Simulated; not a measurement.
C3H15Si3Sm⁻, that is Sm(CH2SiH3)3 with one electron more. Total charge -1; quintet. Geometry PBE0-D4/def2-SVP, that of the neutral sextet; atoms count from 1.

Cartesian coordinates in Å:
```
Sm 0.120 0.187 0.004
C 2.477 -0.176 -0.632
Si 2.947 -0.567 1.094
H 2.632 -1.013 -1.334
H 2.953 0.739 -1.028
H 1.619 -0.344 1.887
H 3.267 -1.994 1.405
H 3.891 0.346 1.812
C -1.284 -1.729 -0.367
Si -1.725 -2.053 -2.139
H -0.742 -2.600 0.055
H -2.205 -1.581 0.232
H -2.461 -0.871 -2.710
H -0.474 -2.206 -2.962
H -2.571 -3.262 -2.425
C -1.091 2.331 -0.145
Si -1.231 2.444 1.676
H -0.510 3.149 -0.602
H -2.063 2.228 -0.657
H -2.586 2.274 2.284
H -0.483 1.165 2.177
H -0.482 3.533 2.374
```

In the def2 sets Sm takes a core potential; there is no spin–orbit coupling. With an open 4f shell the SCF may have ended on a state above the lowest. The charge -1 quintet is spin-contaminated (final ⟨S²⟩ up to 7.03, 6.00 for a pure state). The highest occupied level of the charge -1 quintet lies above zero (up to 1.18 eV). Energy differences put its binding near zero (0.04 eV; vertical, against the charge 0 sextet, at PBE0-D4/def2-TZVP), which leaves it undecided. At PBE0-D4/def2-TZVP a septet of charge -1 lies 1.46 eV below the quintet at the same geometry.

(1) Estimate the Mulliken populations from the PBE0/def2-TZVP orbitals of the program.

(2) Where does the spin sit?

(3) And the Mayer bond orders between heavy atoms (over 0.3)?

Results:

(1) 
| atom | charge (e) | spin (α − β) | d electrons |
| --- | --- | --- | --- |
| Sm1 | 0.61 | 4.19 | 11.29 |
| C2 | -0.73 | -0.03 | – |
| Si3 | 0.09 | -0.09 | – |
| H4 | 0.15 | 0.02 | – |
| H5 | 0.13 | 0.01 | – |
| H6 | -0.04 | 0.00 | – |
| H7 | -0.06 | 0.01 | – |
| H8 | -0.07 | 0.00 | – |
| C9 | -0.73 | 0.00 | – |
| Si10 | 0.12 | -0.06 | – |
| H11 | 0.13 | 0.01 | – |
| H12 | 0.13 | 0.01 | – |
| H13 | -0.05 | 0.01 | – |
| H14 | -0.05 | 0.01 | – |
| H15 | -0.10 | -0.01 | – |
| C16 | -0.73 | -0.03 | – |
| Si17 | 0.09 | -0.09 | – |
| H18 | 0.13 | 0.01 | – |
| H19 | 0.15 | 0.02 | – |
| H20 | -0.06 | 0.01 | – |
| H21 | -0.04 | -0.01 | – |
| H22 | -0.07 | 0.00 | – |
Mulliken values depend strongly on the basis.

(2) Summed by element: Sm 4.19, C -0.07, Si -0.23, H 0.11, of 4 unpaired in all. Largest on single atoms: Sm1 4.19, Si17 -0.09, Si3 -0.09.

(3) Sm1–C2 0.52 (2.47 Å); Sm1–C9 0.54 (2.40 Å); Sm1–C16 0.52 (2.47 Å); C2–Si3 1.18 (1.83 Å); C9–Si10 1.12 (1.86 Å); C16–Si17 1.18 (1.83 Å).
